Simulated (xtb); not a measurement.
xtb input (GFN2-xTB):

```bash
xtb mol.xyz --gfn 2 --ohess tight --chrg 0 --uhf 2
```
mol.xyz:
```
4

Al    -0.02595953     0.01775376     0.01765062
H      0.66284155    -0.40237430     1.33742250
H     -0.27491527     1.45810594    -0.25782305
H     -0.35914853    -1.02771897    -1.10984498
```

Output:

```
-----------------------------------------------------------
     |                   =====================                   |
     |                           x T B                           |
     |                   =====================                   |
     |                         S. Grimme                         |
     |          Mulliken Center for Theoretical Chemistry        |
     |                    University of Bonn                     |
      -----------------------------------------------------------

   xtb is free software: you can redistribute it and/or modify it under
   the terms of the GNU Lesser General Public License as published by
   the Free Software Foundation, either version 3 of the License, or
   (at your option) any later version.

   xtb is distributed in the hope that it will be useful,
   but WITHOUT ANY WARRANTY; without even the implied warranty of
   MERCHANTABILITY or FITNESS FOR A PARTICULAR PURPOSE.  See the
   GNU Lesser General Public License for more details.

   Cite this work as:
   * C. Bannwarth, E. Caldeweyher, S. Ehlert, A. Hansen, P. Pracht,
     J. Seibert, S. Spicher, S. Grimme, WIREs Comput. Mol. Sci., 2020, 11,
     e01493. DOI: 10.1002/wcms.1493

   for GFN2-xTB:
   * C. Bannwarth, S. Ehlert and S. Grimme., J. Chem. Theory Comput., 2019,
     15, 1652-1671. DOI: 10.1021/acs.jctc.8b01176
   for GFN1-xTB:
   * S. Grimme, C. Bannwarth, P. Shushkov, J. Chem. Theory Comput., 2017,
     13, 1989-2009. DOI: 10.1021/acs.jctc.7b00118
   for GFN0-xTB:
   * P. Pracht, E. Caldeweyher, S. Ehlert, S. Grimme, ChemRxiv, 2019, preprint.
     DOI: 10.26434/chemrxiv.8326202.v1
   for GFN-FF:
   * S. Spicher and S. Grimme, Angew. Chem. Int. Ed., 2020, 59, 15665-15673.
     DOI: 10.1002/anie.202004239

   for ALPB and GBSA implicit solvation:
   * S. Ehlert, M. Stahn, S. Spicher, S. Grimme, J. Chem. Theory Comput.,
     2021, 17, 4250-4261. DOI: 10.1021/acs.jctc.1c00471

   for ddCOSMO and CPCM-X implicit solvation:
   * M. Stahn, S. Ehlert, S. Grimme, J. Phys. Chem. A,
     2023, XX, XXXX-XXXX. DOI: 10.1021/acs.jpca.3c04382

   for DFT-D4:
   * E. Caldeweyher, C. Bannwarth and S. Grimme, J. Chem. Phys., 2017,
     147, 034112. DOI: 10.1063/1.4993215
   * E. Caldeweyher, S. Ehlert, A. Hansen, H. Neugebauer, S. Spicher,
     C. Bannwarth and S. Grimme, J. Chem. Phys., 2019, 150, 154122.
     DOI: 10.1063/1.5090222
   * E. Caldeweyher, J.-M. Mewes, S. Ehlert and S. Grimme, Phys. Chem. Chem. Phys.
     2020, 22, 8499-8512. DOI: 10.1039/D0CP00502A

   for sTDA-xTB:
   * S. Grimme and C. Bannwarth, J. Chem. Phys., 2016, 145, 054103.
     DOI: 10.1063/1.4959605

   in the mass-spec context:
   * V. Asgeirsson, C. Bauer and S. Grimme, Chem. Sci., 2017, 8, 4879.
[...]
molecular quadrupole (traceless):
                xx          xy          yy          xz          yz          zz
 q only:        0.414       0.044       1.079      -1.178      -0.009      -1.494
  q+dip:       -0.170       0.080       0.995      -0.506       0.106      -0.825
   full:        2.579      -0.105       0.511      -3.301       0.022      -3.090

           -------------------------------------------------
          |                Geometry Summary                 |
           -------------------------------------------------

      molecular mass/u    :       30.0053608
   center of mass at/Å    :        0.0563790      -0.4543211       0.2143979
  moments of inertia/u·Å² :        0.2240533E+01   0.6155513E+01   0.8360142E+01
rotational constants/cm⁻¹ :        0.7523939E+01   0.2738624E+01   0.2016429E+01

 * 1 selected distances

     #   Z          #   Z                                           value/Å
     1  13 Al       2   1 H                                       1.5992427 (max)

 * 1 distinct bonds (by element types)

   Z      Z             #   av. dist./Å        max./Å        min./Å
   1 H   13 Al          1     1.5992427     1.5992427     1.5992427

           -------------------------------------------------
          |               Frequency Printout                |
           -------------------------------------------------
 projected vibrational frequencies (cm⁻¹)
eigval :       -0.00    -0.00    -0.00    -0.00     0.00     0.00
eigval :      -39.66   410.76   896.26   976.80  1272.00  1517.23
 reduced masses (amu)
   1:  1.42   2:  3.82   3:  7.56   4: 16.03   5: 24.49   6: 24.91   7:  2.05   8:  2.56
   9:  1.77  10:  2.22  11:  1.33  12:  1.86
 IR intensities (km·mol⁻¹)
   1:  8.67   2:  4.85   3:  5.23   4:  4.22   5:  0.37   6:  1.13   7: 11.26   8: 18.24
   9: 76.72  10:271.14  11: 38.47  12:257.17
 Raman intensities (Ä⁴*amu⁻¹)
   1:  0.00   2:  0.00   3:  0.00   4:  0.00   5:  0.00   6:  0.00   7:  0.00   8:  0.00
   9:  0.00  10:  0.00  11:  0.00  12:  0.00
 output can be read by thermo (or use thermo option).
 writing <g98.out> molden fake output.
 recommended (thermochemical) frequency scaling factor: 1.0
           -------------------------------------------------
          |             Thermodynamic Functions             |
           -------------------------------------------------

c1  symmetry found (for desy threshold:  0.10E+00) used in thermo

          ...................................................
          :                      SETUP                      :
          :.................................................:
          :  # frequencies                           5      :
          :  # imaginary freq.                       1      :
          :  linear?                             false      :
          :  only rotor calc.                    false      :
          :  symmetry                               c1      :
          :  rotational number                       1      :
          :  scaling factor                  1.0000000      :
          :  rotor cutoff                   50.0000000 cm⁻¹ :
          :  imag. cutoff                  -20.0000000 cm⁻¹ :
          :.................................................:

    mode    ω/cm⁻¹     T·S(HO)/kcal·mol⁻¹    T·S(FR)/kcal·mol⁻¹   T·S(vib)
   ------------------------------------------------------------------------
   ------------------------------------------------------------------------

   temp. (K)  partition function   enthalpy   heat capacity  entropy
                                   cal/mol     cal/K/mol   cal/K/mol   J/K/mol
 298.15  VIB   1.19                  258.034      2.588      1.210
         ROT   820.                  888.752      2.981     16.315
Note: The following floating-point exceptions are signalling: IEEE_DENORMAL
normal termination of xtb
         INT   976.                 1146.786      5.569     17.525
         TR   0.159E+27             1481.254      4.968     36.113
         TOT                        2628.0404    10.5372    53.6382   224.4221

       T/K    H(0)-H(T)+PV         H(T)/Eh          T*S/Eh         G(T)/Eh
   ------------------------------------------------------------------------
    298.15    0.418805E-02    0.157453E-01    0.254852E-01   -0.973990E-02
   ------------------------------------------------------------------------

         :::::::::::::::::::::::::::::::::::::::::::::::::::::
         ::                  THERMODYNAMIC                  ::
         :::::::::::::::::::::::::::::::::::::::::::::::::::::
         :: total free energy          -2.449767006394 Eh   ::
         ::.................................................::
         :: total energy               -2.440027105818 Eh   ::
         :: zero point energy           0.011557269923 Eh   ::
         :: G(RRHO) w/o ZPVE           -0.021297170500 Eh   ::
         :: G(RRHO) contrib.           -0.009739900577 Eh   ::
         :::::::::::::::::::::::::::::::::::::::::::::::::::::
imag cut-off (cm-1) :    5.00
 found            1  significant imaginary frequency
 writing imag mode distorted coords to xtbhess.xyz
 for further optimization.

optimized geometry written to: xtbopt.xyz

           -------------------------------------------------
          | TOTAL ENERGY               -2.440027105818 Eh   |
          | TOTAL ENTHALPY             -2.424281786981 Eh   |
          | TOTAL FREE ENERGY          -2.449767006394 Eh   |
          | GRADIENT NORM               0.000110606124 Eh/α |
          | HOMO-LUMO GAP               2.273568434594 eV   |
           -------------------------------------------------

------------------------------------------------------------------------
------------------------------------------------------------------------
 total:
 SCF:
 ANC optimizer:
 analytical hessian:
```
